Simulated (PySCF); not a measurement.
Telling isomers of C$_{4}$H$_{6}$F$_{4}$Si apart by NMR

Non-relativistic, single conformer, equivalent nuclei averaged, gas phase. PBE0/pcSseg-1 with gauge-including orbitals; GFN2-xTB structure; PySCF.

Chemical shifts δ = σref − σ; TMS for 1H (31.72 ppm), 13C (186.93 ppm), all at this level. Splittings of carbon signals by F and P are missing where no couplings were computed. Where no couplings were computed, multiplicities follow the n + 1 count of equivalent neighbours, and m marks all less simple cases (inequivalent or close neighbours, rings, F or P nearby). Shifts are as computed. Against solution values, carbons near 30 ppm lie about +3 ppm off and those near 130 ppm about +5 ppm. Of 1211 compounds with measured shifts, 218 miss one by over three times the rms of a fit or turn the order of signals round; such compounds aren't used in these exercises.

(1) Tabulate the signals of `C/C=C(\CF)[Si](F)(F)F`, `C/C=C(/[SiH2]F)C(F)(F)F`, `FC[Si]1(C(F)(F)F)CC1` and their relative energies.

(2) What is the quickest way to tell C/C=C(/[SiH2]F)C(F)(F)F from FC[Si]1(C(F)(F)F)CC1?

(3) What is the quickest way to tell C/C=C(\CF)[Si](F)(F)F from C/C=C(/[SiH2]F)C(F)(F)F?

(4) What is the quickest way to tell C/C=C(\CF)[Si](F)(F)F from FC[Si]1(C(F)(F)F)CC1?

Results:

(1) 
| SMILES | carbon types | δC | δH | E rel. (kcal/mol) |
| --- | --- | --- | --- | --- |
| C/C=C(\CF)[Si](F)(F)F | 1×C 1×CH 1×CH2 1×CH3 | 153.4, 139.2, 86.4, 17.2 | 6.63 (m, 1H), 5.38 (m, 2H), 1.78 (d, 3H) | 0.0 |
| C/C=C(/[SiH2]F)C(F)(F)F | 2×C 1×CH 1×CH3 | 163.8, 134.1, 133.2, 21.8 | 6.97 (m, 1H), 5.38 (m, 2H), 2.30 (d, 3H) | 75.7 |
| FC[Si]1(C(F)(F)F)CC1 | 1×C 3×CH2 | 139.3, 71.3, -0.9 | 5.57 (m, 2H), 1.11 (m, 2H), 1.11 (m, 2H) | 133.8 |

Energies are electronic energies at PBE0/pcSseg-1 on these geometries, without zero-point or thermal terms, each for the one conformer computed, which needn't be the lowest.

(2) Count the carbon signals: 4 against 3. The first has an alkene CH at 163.8 ppm, the second an sp3 CH2 bonded to F and Si at 71.3 ppm. Their most deshielded carbons lie at 163.8 and 139.3 ppm. In the proton spectra the most deshielded non-exchanging signals are 6.97 (m, 1H) and 5.57 (m, 2H).

(3) Both give the same number of carbon signals, but DEPT or the intensities differ. The first has an allylic sp3 CH2 bonded to F at 86.4 ppm, the second an alkene CH at 163.8 ppm. Their most deshielded carbons lie at 153.4 and 163.8 ppm.

(4) Count the carbon signals: 4 against 3. The first has an alkene CH at 153.4 ppm, the second a three-membered-ring carbon (CH2) at -0.9 ppm. Their most deshielded carbons lie at 153.4 and 139.3 ppm. In the proton spectra the most deshielded non-exchanging signals are 6.63 (m, 1H) and 5.57 (m, 2H).

Cost: 3 timed runs behind this (PBE0/pcSseg-1 NMR shielding; inputs of 15 atoms) needed 50 to 63 s of wall time each, on one thread (processor not recorded).
